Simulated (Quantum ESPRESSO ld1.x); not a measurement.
The numbers below are computed, except where a source is named.
Task: These are the eigenvalues of the occupied orbitals of an atom or ion with whole-number occupations (Ry). Code: ld1.x of Quantum ESPRESSO 7.5. Model: scalar-relativistic Kohn-Sham, LDA (Slater exchange, VWN5 correlation), spin-polarised, spherical densities, point nucleus.

orbital  eigenvalue
1s down    -8304.83
1s up      -8304.83
2s up      -1547.71
2s down    -1547.71
2p up      -1290.57
2p down    -1290.57
3s up      -390.456
3s down    -390.444
3p up      -318.919
3p down    -318.908
3d up      -255.915
3d down    -255.906
4s up      -99.9069
4s down    -99.8981
4p up      -76.5364
4p down    -76.5285
4d up      -52.7139
4d down    -52.7052
4f up      -27.3145
4f down    -27.3022
5s up      -23.3255
5s down    -23.2840
5p up      -16.1385
5p down    -16.0842
5d up      -8.52147
5d down    -8.45252
6s up      -5.04906
6s down    -4.97118
6p up      -3.29812
6p down    -3.23426
5f up      -1.83506

Which element is it, and in what charge state? The configuration may be excited. Open shells, if any, are filled with parallel spins first.

Result: Z = 91, protactinium, charge +3: Pa3+ in [Rn] 5f2. The list shows which subshells hold electrons but not how many an open one holds; the 1s level, -4152.4 hartree, gives Z - s = 91.1 by -(Z - s)^2/2, which with screening and relativity narrows Z to a few neighbours, and the depths of the outer levels then fix element, charge and occupations together.

Time and hardware: the calculation behind this took 1.1 s of wall time on one thread (processor not recorded).
